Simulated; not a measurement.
Values are calculated unless marked as measured or tabulated.
All-electron atom: Ac70+ in [Ar] 3d1 (the NIST ground configuration).

Level of theory: non-relativistic Kohn-Sham, LDA (Slater exchange, Perdew-Wang correlation), spin-unpolarised, spherical densities, point nucleus; relativity is left out, which matters for an element this heavy (a radial shooting solver on a logarithmic mesh with Libxc functionals).

Energy parts (eV):
total: -492892.47
kinetic: 492837.34
electron-nucleus: -1029885.19
Hartree: 49416.48
exchange-correlation: -5261.10

Orbitals (lengths in bohr, moments of r in powers of bohr; <r^-3> diverges for s and p1/2; r(90%) holds 90 % of the orbital's charge):
orbital  occ.  eigenvalue (eV)  <r^-3>       <r^4>  r(90%)  <1/r>
1s          2        -99320.85       -   3.751e-07  0.0302  88.41
2s          2        -21573.70       -  0.00005633   0.108  21.13
2p          6        -21090.00   25740  0.00003481  0.0958  21.13
3s          2        -8729.336       -    0.001442   0.241  8.866
3p          6        -8533.876    6709    0.001211   0.232  8.828
3d          1        -8220.317    1233   0.0007124   0.204  8.732

The highest occupied level is 3d at -8220.3 eV. Summed over all electrons, <r^2> = 0.2925 bohr^2, which gives a Langevin (diamagnetic) susceptibility term of -0.232 x 10^-6 cm^3/mol. Virial ratio -V/T = 2.00011. The electron density at the nucleus is 5.066e+05 e/bohr^3. The density falls to 0.001 e/bohr^3 at r = 0.50 bohr.

Timing: the run behind this needed 0.08 s of wall time on one thread (processor not recorded).
